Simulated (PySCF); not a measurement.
ThP from Hartree–Fock to correlated methods

State: doublet, about 0.2 electrons in the 5f shell (Mulliken). Set-up: basis Th ANO-RCC-VDZP, P ANO-RCC-VDZP; spin-free X2C with a Gaussian nucleus; PySCF 2.14. De refers to Th (6d2 7s2) + P in their high-spin ground configurations, without counterpoise correction. The functionals are run spin-unrestricted. A positive dipole means Th(−)P(+). Levels whose curve was spin-contaminated or gave no clean fit are not listed.

| Level | Re (Å) | ωe (cm⁻¹) | De (eV) | μ (D) | CPU s a point (SCF and correlation, without the integrals) |
| --- | --- | --- | --- | --- | --- |
| ROHF | 2.384 | 506 | n/a | -7.95 | 3.5 |
| ROHF-MP2 | 2.426 | 427 | n/a | n/a | 4.8 |
| ROHF-SCS-MP2 | 2.428 | 430 | n/a | n/a | n/a |
| PBE | 2.419 | 449 | 4.66 | -5.40 | 8.2 |
| PBEsol | 2.407 | 456 | 5.03 | -5.34 | 4.1 |
| revPBE | 2.423 | 447 | 4.43 | -5.48 | 4.1 |
| r²SCAN | 2.403 | 467 | n/a | -5.78 | 15 |
| PBE0 | 2.391 | 476 | 4.30 | -6.09 | 12 |

Q: What does a quarter of exact exchange do here, going from PBE to PBE0?

A: PBE0 less PBE: -2.8 pm in Re, +6.0 % in ωe, -0.36 eV in De. Exact exchange removes part of the self-interaction that spreads semilocal densities, and in most molecules shortens and stiffens the bond and lowers De.

Q: What does the step from GGA to meta-GGA do here, going from PBE to r²SCAN?

A: r²SCAN less PBE: -1.6 pm in Re, +4.0 % in ωe. 

Correlated steps freeze 39 core orbitals. These are scalar-relativistic numbers at best; spin–orbit coupling would shift them, the dissociation energy most. The state is the lowest single determinant that the PBE0 search found; with open d or f shells the true ground state can be another one.

The whole job (state search and all levels along the bond) took about 23 min on 2 threads of Arm Neoverse V2 (shared host), peak memory 3.3 GiB.
